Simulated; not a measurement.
Born–Oppenheimer molecular dynamics of C2H6B2 (10 atoms, charge 0, multiplicity 1). It starts from a relaxed structure.

These are results of RKS PBE-D4/STO-3G, not measurements.

| Item | Value |
| --- | --- |
| ensemble | NVT, Langevin thermostat |
| time step | 0.25 fs |
| steps asked | 300 |
| set temperature | 700 K |
| friction | 0.02 /fs |
| temperature schedule | 75 steps to 700 K, then 225 steps to 1400 K |
| seed | 564634 |

First frame:

```xyz
10
Properties=species:S:1:pos:R:3
B -1.169 1.604 -0.283
C 0.004 0.675 0.130
C 0.019 -0.682 -0.140
B 1.183 -1.616 0.287
H -2.087 1.147 -0.868
H -1.154 2.755 -0.020
H 0.883 1.082 0.673
H -0.860 -1.088 -0.683
H 1.151 -2.772 0.053
H 2.111 -1.157 0.855
```

**Question.** What does the run give?

**Answer.** All steps were run.

```yaml
steps_done: 300
time_covered: 75 fs
mean_temperature_over_the_second_half: 681 K
spread_of_the_potential_energy_over_the_second_half: 17.6 meV per atom
mean_potential_energy_of_the_second_half_above_the_start: 67.0 meV per atom
```

The schedule's set-point averaged 1167 K over the second half and the system 681 K, so it lags behind the ramp. A run of 0.075 ps of so small a system gives no equilibrium averages. Limits of this set-up: minimal basis.

**Question.** What happens to the structure?

**Answer.** The same pairs are bonded in the first frame and the last. Pairs count as bonded within 1.25 times the sum of covalent radii (0.12 Å more for H–H). This is one draw of velocities; another would differ in detail.

**Question.** How do temperature and energy run in time?

**Answer.** 
```tsv
time (fs)	T (K)	potential energy less start (eV)
0.0	630	0.000
2.5	479	0.219
5.0	459	0.297
7.5	451	0.475
10.0	576	0.333
12.5	491	0.303
15.0	449	0.434
17.5	496	0.408
20.0	554	0.411
22.5	517	0.380
25.0	328	0.493
27.5	418	0.512
30.0	498	0.536
32.5	605	0.511
35.0	712	0.407
37.5	579	0.550
40.0	586	0.576
42.5	423	0.618
45.0	604	0.503
47.5	721	0.546
50.0	547	0.662
52.5	732	0.661
55.0	545	0.837
57.5	819	0.454
60.0	804	0.595
62.5	838	0.480
65.0	892	0.588
67.5	758	0.760
70.0	736	0.928
72.5	616	1.046
75.0	990	0.917
```

The run took 3.7 min on 1 thread of Arm Neoverse V2, with other jobs on the host, peak memory 0.08 GiB.
